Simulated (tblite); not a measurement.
Species: C5H10O2Si2.
SMILES with atom numbers: `[CH2:1]=[C:2]([CH3:3])[Si@@H:4]1[CH2:5][SiH2:6][C:7](=[O:8])[O:9]1` (hydrogens: H10, H11 on C1; H12, H13, H14 on C3; H15 on Si4; H16, H17 on C5; H18, H19 on Si6)

Computed with GFN2-xTB (tblite), gas phase: L-BFGS steps from a force-field or distance-geometry start until the largest atomic force falls under 0.01 eV/Å.

Step 5: E = -745.1937 eV
```
atom  x, y, z in Å  |  force x, y, z in eV/Å
C1     -2.0239    1.4162   -0.6111   -0.102   0.470  -0.160
C2     -1.6569    0.1621   -0.4364    0.048  -0.238  -0.013
C3     -2.7160   -0.8756   -0.2516    0.029   0.005  -0.097
Si4     0.1155   -0.4236   -0.2715   -0.218  -0.075   0.428
C5      1.1020    0.5202    1.0686   -0.151  -0.005   0.040
Si6     2.8526    0.1052    0.5287    0.061   0.052  -0.043
C7      2.4392   -0.3516   -1.2898   -0.064  -0.177  -0.193
O8      3.1869   -0.7884   -2.1162    0.242   0.140  -0.107
O9      1.1111   -0.2678   -1.5729   -0.165  -0.059   0.253
H10    -3.0753    1.6679   -0.6761    0.127   0.161   0.045
H11    -1.3223    2.2267   -0.7203   -0.020  -0.023  -0.045
H12    -2.7196   -1.2596    0.7622    0.105  -0.012   0.143
H13    -3.6850   -0.4395   -0.4576   -0.233  -0.030  -0.010
H14    -2.5554   -1.7104   -0.9186    0.043  -0.197  -0.145
H15     0.1059   -1.8521    0.0857   -0.004  -0.014  -0.076
H16     0.9052    1.5904    1.0394   -0.047  -0.039  -0.001
H17     0.9061    0.1885    2.0835   -0.136   0.037  -0.019
H18     3.2508   -1.1235    1.1983    0.228  -0.096   0.002
H19     3.7697    1.2242    0.5634    0.256   0.101  -0.002
```

Step 6: E = -745.2126 eV
```
atom  x, y, z in Å  |  force x, y, z in eV/Å
C1     -2.0240    1.4193   -0.6140   -0.089   0.427  -0.138
C2     -1.6569    0.1648   -0.4407   -0.058  -0.258   0.015
C3     -2.7146   -0.8745   -0.2543   -0.130  -0.107  -0.044
Si4     0.1093   -0.4259   -0.2623   -0.058  -0.031   0.264
C5      1.1000    0.5195    1.0688   -0.054  -0.005   0.051
Si6     2.8570    0.1071    0.5304    0.032   0.011  -0.058
C7      2.4394   -0.3548   -1.2924   -0.230  -0.053   0.060
O8      3.1861   -0.7831   -2.1203    0.332   0.065  -0.248
O9      1.1075   -0.2747   -1.5665   -0.130  -0.073   0.261
H10    -3.0738    1.6746   -0.6751    0.096   0.148   0.029
H11    -1.3216    2.2275   -0.7217    0.012   0.014  -0.051
H12    -2.7176   -1.2610    0.7650    0.115   0.060  -0.030
H13    -3.6926   -0.4421   -0.4571   -0.046  -0.093   0.010
H14    -2.5545   -1.7160   -0.9212    0.020  -0.053  -0.049
H15     0.1065   -1.8527    0.0826   -0.026  -0.084  -0.034
H16     0.9022    1.5887    1.0416   -0.043  -0.003  -0.027
H17     0.9008    0.1921    2.0830   -0.114   0.004   0.031
H18     3.2584   -1.1284    1.1990    0.192   0.010  -0.042
H19     3.7788    1.2288    0.5630    0.180   0.022   0.000
```

Step 7: E = -745.2354 eV
```
atom  x, y, z in Å  |  force x, y, z in eV/Å
C1     -2.0250    1.4280   -0.6208    0.005   0.116  -0.059
C2     -1.6605    0.1682   -0.4495   -0.191  -0.125   0.049
C3     -2.7161   -0.8756   -0.2593   -0.228  -0.161   0.001
Si4     0.0997   -0.4303   -0.2449    0.041   0.016   0.059
C5      1.0981    0.5179    1.0699    0.084   0.019   0.107
Si6     2.8668    0.1105    0.5342   -0.021  -0.039  -0.095
C7      2.4368   -0.3606   -1.2948   -0.228   0.019   0.195
O8      3.1850   -0.7710   -2.1318    0.217   0.087  -0.188
O9      1.1001   -0.2911   -1.5504   -0.005  -0.079   0.165
H10    -3.0705    1.6899   -0.6730    0.006   0.140  -0.007
H11    -1.3191    2.2305   -0.7254    0.064   0.067  -0.060
H12    -2.7124   -1.2618    0.7661    0.114   0.120  -0.186
H13    -3.7047   -0.4502   -0.4551    0.133  -0.146   0.014
H14    -2.5530   -1.7247   -0.9247   -0.015   0.105   0.046
H15     0.1072   -1.8562    0.0767   -0.067  -0.176   0.041
H16     0.8955    1.5856    1.0459   -0.020   0.036  -0.077
H17     0.8890    0.1994    2.0836   -0.057  -0.051   0.095
H18     3.2755   -1.1365    1.1989    0.131   0.173  -0.102
H19     3.7980    1.2372    0.5621    0.037  -0.120   0.002
```

Step 8: E = -745.2466 eV
```
atom  x, y, z in Å  |  force x, y, z in eV/Å
C1     -2.0251    1.4333   -0.6256    0.033  -0.052  -0.011
C2     -1.6659    0.1694   -0.4541   -0.174  -0.030   0.059
C3     -2.7199   -0.8783   -0.2623   -0.161  -0.104   0.008
Si4     0.0941   -0.4327   -0.2336    0.031   0.010  -0.021
C5      1.0984    0.5173    1.0725    0.116   0.025   0.121
Si6     2.8725    0.1120    0.5351   -0.046  -0.046  -0.100
C7      2.4336   -0.3647   -1.2952   -0.101   0.028   0.166
O8      3.1853   -0.7612   -2.1394    0.051   0.139  -0.055
O9      1.0962   -0.3024   -1.5386    0.048  -0.084   0.067
H10    -3.0687    1.7014   -0.6720   -0.019   0.128  -0.030
H11    -1.3164    2.2335   -0.7286    0.071   0.052  -0.058
H12    -2.7076   -1.2605    0.7640    0.094   0.105  -0.179
H13    -3.7103   -0.4573   -0.4539    0.119  -0.137  -0.002
H14    -2.5524   -1.7283   -0.9262   -0.030   0.126   0.052
H15     0.1065   -1.8612    0.0739   -0.090  -0.179   0.074
H16     0.8911    1.5843    1.0473    0.002   0.043  -0.092
H17     0.8811    0.2031    2.0855   -0.011  -0.066   0.118
H18     3.2878   -1.1386    1.1973    0.103   0.230  -0.117
H19     3.8100    1.2401    0.5616   -0.038  -0.187   0.000
```

Q: Estimate the geometry and energy of step 9. (The exact step hangs on the optimiser's Hessian estimate; all steps are aligned on step 8, rigid shifts and turns removed.)

A: E = -745.2585 eV, largest force 0.271 eV/Å
```
atom  x, y, z in Å  |  force x, y, z in eV/Å
C1     -2.0250    1.4385   -0.6311    0.035  -0.153   0.034
C2     -1.6746    0.1698   -0.4579   -0.066   0.072   0.052
C3     -2.7260   -0.8825   -0.2659   -0.014   0.012  -0.001
Si4     0.0876   -0.4356   -0.2207    0.008  -0.030  -0.066
C5      1.1007    0.5173    1.0778    0.079   0.009   0.098
Si6     2.8778    0.1129    0.5342   -0.071  -0.027  -0.069
C7      2.4295   -0.3694   -1.2940    0.067   0.037   0.076
O8      3.1856   -0.7468   -2.1476   -0.133   0.186   0.105
O9      1.0928   -0.3164   -1.5246    0.057  -0.089  -0.040
H10    -3.0667    1.7168   -0.6715   -0.009   0.100  -0.055
H11    -1.3121    2.2376   -0.7333    0.047  -0.017  -0.046
H12    -2.7004   -1.2574    0.7592    0.058   0.044  -0.084
H13    -3.7154   -0.4675   -0.4528    0.010  -0.091  -0.029
H14    -2.5523   -1.7306   -0.9273   -0.034   0.085   0.016
H15     0.1038   -1.8700    0.0723   -0.113  -0.120   0.098
H16     0.8865    1.5836    1.0469    0.035   0.026  -0.087
H17     0.8722    0.2058    2.0899    0.053  -0.056   0.116
H18     3.3037   -1.1363    1.1931    0.084   0.234  -0.108
H19     3.8225    1.2394    0.5609   -0.095  -0.223  -0.008
```

The energy changes by -0.0119 eV. The first-order estimate −F·Δx gives -0.0170 eV and the mean of the old and new forces, exact on a quadratic surface, -0.0118 eV. The step makes an angle of 61° with the force vector and moves no atom by more than 0.020 Å.

What follows is the cost of the whole relaxation. Hardware: an Intel Xeon at 2.50 GHz with one thread, shared host with 64 logical CPUs at a one-minute load of 63. Cost: 7.2 s wall.
